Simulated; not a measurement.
Results of a calculation; reference values are marked as such.
Species: Lv VIII. Configuration: [Hg] 5f14 6p5 6d10 (not the ground configuration).

Level of theory: scalar-relativistic Kohn-Sham, r2SCAN, spin-polarised, spherical densities, finite nucleus; open shells are filled with parallel spins first (spin-orbit coupling, left out, can overturn this in heavy ions); meta-GGA in the generalised Kohn-Sham scheme; Fermi nuclear charge, rms radius 6.12 fm (estimated from 0.836 A^(1/3) + 0.57 fm) (a radial shooting solver on a logarithmic mesh with Libxc functionals).

Energy parts (hartree):
| part | energy |
|---|---|
| total | -51637.7809 |
| kinetic | 70716.8535 |
| electron-nucleus | -139378.5690 |
| Hartree | 17750.6070 |
| exchange-correlation | -726.6723 |

Orbitals (lengths in bohr, moments of r in powers of bohr; r(max) is where P^2 peaks):
orbital  occ.  eigenvalue (hartree)    r(max)       <r>
1s up       1             -7801.662  0.004745  0.009131
1s down     1             -7801.656  0.004745  0.009131
2s up       1             -1622.286   0.03185   0.03841
2s down     1             -1622.284   0.03185   0.03841
2p up       3             -1185.752   0.03032   0.03966
2p down     3             -1185.748   0.03032   0.03966
3s up       1             -442.0995   0.09299    0.1008
3s down     1             -442.0969   0.09299    0.1008
3p up       3             -326.0468    0.1029    0.1118
3p down     3             -326.0444    0.1029    0.1118
3d up       5             -260.7571   0.08575    0.1037
3d down     5             -260.7543   0.08575    0.1037
4s up       1             -131.5718    0.2066    0.2150
4s down     1             -131.5669    0.2066    0.2150
4p up       3             -94.03829    0.2345    0.2444
4p down     3             -94.03421    0.2345    0.2444
4d up       5             -69.14448    0.2377    0.2529
4d down     5             -69.13978    0.2377    0.2528
4f up       7             -46.77762    0.2000    0.2393
4f down     7             -46.77289    0.2000    0.2392
5s up       1             -38.01860    0.4109    0.4229
5s down     1             -38.00515    0.4110    0.4229
5p up       3             -25.49648    0.4751    0.4930
5p down     3             -25.48656    0.4752    0.4930
5d up       5             -16.26924    0.5208    0.5525
5d down     5             -16.25874    0.5208    0.5522
5f up       7              -7.88374    0.5646    0.6376
5f down     7              -7.86766    0.5644    0.6368
6s up       1             -10.27137    0.8008    0.8409
6s down     1             -10.22772    0.8001    0.8401
6p up       3              -6.65688    0.9697     1.036
6p down     2              -6.60943    0.9699     1.038
6d up       5              -3.97540     1.182     1.301
6d down     5              -3.94503     1.185     1.307

The highest occupied level is 6d down at -107.35 eV. The density falls to 0.001 e/bohr^3 at r = 2.86 bohr. The electron density at the nucleus is 5.913e+07 e/bohr^3 (large components only). Spin moment in Bohr magnetons: 1. Summed over all electrons, <r^2> = 41.06 bohr^2, which gives a Langevin (diamagnetic) susceptibility term of -32.5 x 10^-6 cm^3/mol. The spin density at the nucleus is -91.0 e/bohr^3 (1s -27.9, 2s 17.7, 3s 21.5, 4s 15.0, 5s 14.2, 6s -131.5).

Time and hardware: the calculation behind this needed 0.23 s on one thread (processor not recorded).
